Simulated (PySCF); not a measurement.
The vertical singlet excitations below were computed for one of the candidates. Computed with PySCF 2.14.0, density-fitted response routines, TDDFT CAM-B3LYP/def2-SVPD, vertical, gas phase, core orbitals frozen in the response. Geometries: GFN2-xTB, one conformer each.

| state | λ (nm) | f |
| --- | --- | --- |
| S1 | 239.0 | 0.051 |
| S2 | 227.9 | 0.160 |
| S3 | 193.7 | 0.344 |
| S4 | 189.4 | 0.013 |
| S5 | 181.5 | 0.459 |
| S6 | 177.8 | 0.0009 |
| S7 | 175.7 | 0.0042 |
| S8 | 171.5 | 0.097 |

Question: Which structure fits? All have the formula C8H6O.
A. `c1oc2c(cccc2)c1`
B. `O=Cc1ccc2c(c1)C2`
C. `c1occ2ccccc12`
D. `C#CC(=C)C1=CC=CO1`

Answer: A. Its S1, at 5.19 eV, is the highest among the candidates; the nearest of the others has S1 at 4.74 eV. S1 is HOMO-1→LUMO (47%), HOMO→LUMO+1 (28%), HOMO→LUMO (19%). Löwdin shares by element: HOMO carbon 60% or more (atoms not listed hold the other 40%); LUMO carbon 59% or more (atoms not listed hold the other 41%). At the same level the other candidates give, for their lowest levels:
- `c1ccc2cocc2c1`: 312 nm (f 0.108); 236 nm (f 0.006); 216 nm (f 0.000); 208 nm (f 0.027); 198 nm (f 0.000); T1 2.32 eV; HOMO -6.90, LUMO -0.32 eV
- `O=Cc1ccc2c(c1)C2`: 322 nm (f 0.000); 256 nm (f 0.132); 240 nm (f 0.052); 225 nm (f 0.001); 201 nm (f 0.003); T1 3.34 eV; HOMO -8.48, LUMO -0.84 eV
- `C#CC(=C)c1ccco1`: 262 nm (f 0.364); 220 nm (f 0.000); 216 nm (f 0.157); 204 nm (f 0.004); 197 nm (f 0.065); T1 2.75 eV; HOMO -7.46, LUMO -0.36 eV
Triplets come from the Tamm–Dancoff approximation.

Cost: 4 timed runs behind this (TDDFT CAM-B3LYP/def2-SVPD; inputs of 15 atoms) took 35 to 63 s of wall time each, on one thread (processor not recorded).
